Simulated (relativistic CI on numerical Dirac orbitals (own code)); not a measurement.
Computed by Dirac-Coulomb-Breit CI, KLI orbitals optimised for each configuration, model QED, unscaled Slater integrals (own radial code, finite nucleus).

The strongest absorption lines from the ground level of an ion, among the configurations computed and to levels below about 13300 eV (vacuum wavelength in nm, gf): 0.09412 (0.023), 0.09584 (0.031), 0.10686 (0.043), 0.11084 (0.071), 0.14277 (0.1), 0.15791 (0.27), 0.53439 (1), 4.4230 (0.053).

Problem. Which ion is it?
A. Cm85+
B. Rf93+
C. Cn101+
D. Rf91+

Solution. B. Rf93+ has 11 electrons and the ground level 3s 2S_1/2; the strongest line goes to 3p 2P°_3/2. The pattern of lines fixes the number of electrons, and along that sequence the line energies rise steadily with the charge (about as its square where n changes within one kind of shell, about linearly where n is kept but much faster in heavy ions where fine structure, which grows about as Z⁴, sets the gap, and irregularly where shells cross), which fixes Z. Configurations outside the model, such as inner-shell arrays, can give stronger lines. At this charge energies of transitions that change n are usually good to better than 1 %, and those within a shell (Δn = 0) to a few per cent.

The calculation behind this took 0.59 s of wall time on one thread (processor not recorded).
